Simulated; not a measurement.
`C[Si](C)(N)Cl` and `C[Si](C)(N)S` differ in one atom or group.

PBE0-D4/def2-TZVP geometries, multiplicity 1. Each molecule was computed in one conformer, which needn't be the lowest.

```tsv
property	`C[Si](C)(N)Cl`
HOMO–LUMO gap (ωB97M-V/def2-TZVPP) / eV	12.16
HOMO energy (PBE0/def2-TZVPP) / eV	-7.67
LUMO energy (PBE0/def2-TZVPP) / eV	0.76
HOMO–LUMO gap (PBE/def2-TZVPP) / eV	6.18
HOMO–LUMO gap (B3LYP/def2-TZVPP) / eV	7.83
HOMO energy (PBE/def2-TZVPP) / eV	-6.21
```

Q: Give the same properties after the change, and the shifts. (Estimate.)

A: Computed: 
```
                               property  `C[Si](C)(N)S`  shift
HOMO–LUMO gap (ωB97M-V/def2-TZVPP) / eV           11.10  -1.06
     HOMO energy (PBE0/def2-TZVPP) / eV           -6.94   0.73
     LUMO energy (PBE0/def2-TZVPP) / eV            0.44  -0.32
    HOMO–LUMO gap (PBE/def2-TZVPP) / eV            5.31  -0.87
  HOMO–LUMO gap (B3LYP/def2-TZVPP) / eV            6.83  -1.00
      HOMO energy (PBE/def2-TZVPP) / eV           -5.70   0.51
```

With PBE0 the HOMO rises by 0.73 eV and the LUMO falls by 0.32 eV, so the gap narrows by about 1.05 eV. PBE moves the HOMO by 0.51 eV and ωB97M-V by 0.87 eV.

B3LYP here is the variant with VWN-RPA as its local correlation; programs differ in this.

Positive LUMOs are unbound, so they and the gaps depend on the basis.

Wall-clock times of runs on species here (13 to 14 atoms): PBE0-D4/def2-TZVPP single point (2 runs), 4.5 to 4.9 s each; B97M-V/def2-TZVPP single point, 13 s; wB97M-V/def2-TZVPP single point (2 runs), 17 s each; PBE0-D4/def2-TZVP relaxation (2 runs), 30 s to 2.1 min each; PBE0-D4/def2-TZVP vibrational analysis, 4.1 min. They ran on 4 threads of Arm Neoverse V1. The hosts were shared, and the program was a development build.
